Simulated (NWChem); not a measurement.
```json
[
 {"": "A", "SMILES": "[Si@@H]1(OC(=O)C1)Cl", "formula": "C2H3ClO2Si", "geometry optimised at": "PBE-D3(BJ)/def2-SVP"},
 {"": "B", "SMILES": "CCF", "formula": "C2H5F", "geometry optimised at": "B3LYP/6-31G* (spherical d)"},
 {"": "C", "SMILES": "C#C/C(F)=C\\Cl", "formula": "C4H2ClF", "geometry optimised at": "PBE0/def2-SVP"},
 {"": "D", "SMILES": "[Si@@]1(OC[SiH2]1)(O)[SiH3]", "formula": "CH8O2Si3", "geometry optimised at": "B3LYP/6-31G* (spherical d)"}
]
```

**Question.** Rank by dipole moment, lowest first, as NWChem gives it at PBE/6-31G*. Flexible species stand in one conformer each, which need not be the lowest.

**Answer.** C (0.57 D), B (1.59 D), D (1.91 D), A (3.38 D)
